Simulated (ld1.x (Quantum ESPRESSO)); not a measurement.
# Building the TM potential for francium (Fr) (PBE, scalar-relativistic).

ld1.x (Quantum ESPRESSO) 7.5 was run on this input:

```
&input
   title='Fr', zed=87., rel=1, dft='PBE', iswitch=3,
   config='[Rn] 6d-2 7s1 7p0',
   nld=3, rlderiv=3.00, eminld=-4.0, emaxld=5.0, deld=0.02
 /
 &inputp
   pseudotype=2, tm=.true., lloc=-1, rcloc=2.10,
   nlcc=.true., rcore=2.30,
   file_pseudopw='Fr.UPF', file_wfcaegen='ae.wfc', file_wfcncgen='nc.wfc', file_beta='beta', file_chi='chi'
 /
3
6S  1  0   2.00   0.00  2.75  2.75  0.0
6P  2  1   6.00   0.00  2.25  2.25  0.0
6D  3  2  -2.00   0.15  2.70  2.70  0.0
 &test
   configts(1)='6s2 6p6 7s1 7p0'
 /
```

Command:

```bash
ld1.x < Fr.in > Fr.out
```

Output (shortened: banner, matrices, multipoles, cross overlaps and the repeated all-electron block are left out):

```
[... start of the log left out ...]
     ------------------------ End of All-electron run ------------------------

     --------------------- Generating NC pseudopotential ---------------------

      Generating local potential from pseudized AE potential:
      Matching radius rcloc =   2.1000

      Local pseudo, rcloc= 2.084 Estimated cut-off energy=     5.77 Ry

      Computing core charge for nlcc:

       r > 2.30 : true rho core
       r < 2.30 : rho core = a sin(br)/r    a=   0.31  b=   1.23

      Integrated core pseudo-charge :   1.63

      Wfc   6S  rcut= 2.743  Using Troullier-Martins method

      Wfc   6P  rcut= 2.246  Using Troullier-Martins method

      Wfc   6D  rcut= 2.675  Using Troullier-Martins method

       Warning: n=2, l=0 expected 1 nodes, found 2
       Setting wfc to zero for this iteration
       (This warning will only be printed once per wavefunction)

     ------------------- End of pseudopotential generation -------------------

     Computing logarithmic derivative in   3.01277

 %%%%%%%%%%%%%%%%%%%%%%%%%%%%%%%%%%%%%%%%%%%%%%%%%%%%%%%%%%%%%%%%%%%%%%%%%%%%%%
     Error in routine run_pseudo (1):
     Errors in PS-KS equation
 %%%%%%%%%%%%%%%%%%%%%%%%%%%%%%%%%%%%%%%%%%%%%%%%%%%%%%%%%%%%%%%%%%%%%%%%%%%%%%

     stopping ...
```

The run stopped because the pseudo-atom solver did not find the valence states with the expected number of nodes, which is the usual sign of a ghost state.

The run took about 0.45 s on one core of a shared server CPU.
